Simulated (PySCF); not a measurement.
Isomers of C2H6Cl2Si2. Method used: PBE0-D3(BJ)/def2-SVP geometry optimisation, gas phase in PySCF. One conformer each; no zero-point energy, no entropy. No frequencies were run at this level. Point groups hold within 0.08 Å.

Task: Order them by energy at this level, lowest first, and give relative energies in kcal/mol.
A. `[Cl:1]/[CH:2]=[CH:3]/[SiH2:4][SiH2:5][Cl:6]` with C2–C3–Si4–Si5 0°, C3–Si4–Si5–Cl6 179°
B. `[SiH3:1][SiH2:2][CH:3]=[C:4]([Cl:5])[Cl:6]` with Si1–Si2–C3–C4 -54°

Result: A (0.0), B (33.2).

```
               SMILES       E (Eh)  E rel (kcal/mol)  dipole (D)  point group       A, B, C (MHz)
Cl/C=C/[SiH2][SiH2]Cl  -1578.06734               0.0        0.89           Cs  4556, 463.1, 424.6
[SiH3][SiH2]C=C(Cl)Cl  -1578.01436              33.2        0.70           C1  2590, 791.7, 681.9
```

Task: How do the relative energies change in single points at B3LYP/pcSseg-1 (no added dispersion term) on the same geometries?

Result: 
```json
{"SMILES": "Cl/C=C/[SiH2][SiH2]Cl", "PBE0-D3(BJ)/def2-SVP (kcal/mol)": "0.0", "B3LYP/pcSseg-1 (kcal/mol)": "0.0", "shift": "0.0"}
{"SMILES": "[SiH3][SiH2]C=C(Cl)Cl", "PBE0-D3(BJ)/def2-SVP (kcal/mol)": "33.2", "B3LYP/pcSseg-1 (kcal/mol)": "36.6", "shift": "+3.4"}
```

Each column counts from its own lowest isomer. The order is unchanged; the largest shift is 3.4 kcal/mol.

Wall time of the runs with 12 atoms in the input: B3LYP/pcSseg-1 NMR shielding (2 runs), 14 to 18 s each; PBE0-D3(BJ)/def2-SVP geometry optimisation (2 runs), 49 to 99 s each. They ran on one thread of Arm Neoverse V1 or Arm Neoverse V2. Each time covers all that its run computed. The hosts were shared with other jobs, which can slow a run.
